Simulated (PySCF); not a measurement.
Rows and methods have been separated. Pair them.

Compound: Al(OMe2)F3, C2H6AlF3O.
Cartesian coordinates in Å at the PBE0-D3(BJ)/def2-SVP level; atoms count from 1:
```
atom  x, y, z in Å
Al1    0.238   -0.356   -1.739
O2     0.000   -0.001    0.121
C3    -1.161   -0.438    0.820
C4     0.935    0.778    0.859
H5    -1.691   -1.119    0.143
H6    -1.791    0.425    1.084
H7    -0.856   -0.981    1.727
H8     0.493    1.751    1.122
H9     1.224    0.232    1.769
H10    1.809    0.906    0.210
F11    1.907   -0.357   -1.766
F12   -0.494    0.917   -2.522
F13   -0.581   -1.809   -1.806
```

The closed-shell ground state was solved 3 times with PySCF (density fitting, gas phase), always in the pcSseg-1 (pcSseg-2 on Al) basis (175 functions), with these functionals: B3LYP, PBE and PBE0.

```
row  total energy (Eh)  HOMO (eV)  LUMO (eV)  dipole (D)
  P          -696.6696      -9.75       0.39        6.34
  Q          -697.2838      -9.48       0.08        6.32
  R          -696.6359      -7.99      -0.57        6.17
```

**Question.** Which functional belongs to which row?

**Answer.** P = PBE0, Q = B3LYP, R = PBE. By rising HOMO–LUMO gap: PBE (GGA) 7.42 eV; B3LYP (global hybrid, 20 % exact exchange) 9.56 eV; PBE0 (global hybrid, 25 % exact exchange) 10.14 eV. Total energies of different functionals aren't bounds to one another; each is stationary for its own functional.

Wall-clock times with 13 atoms in the input: PBE/pcSseg-1 Al:pcSseg-2 NMR shielding, 37 s; B3LYP/pcSseg-1 Al:pcSseg-2 NMR shielding, 39 s; PBE0/pcSseg-1 Al:pcSseg-2 NMR shielding, 49 s. They ran on one thread of Intel Xeon at 2.7 GHz. Each time covers all that its run computed. The hosts were shared with other jobs.
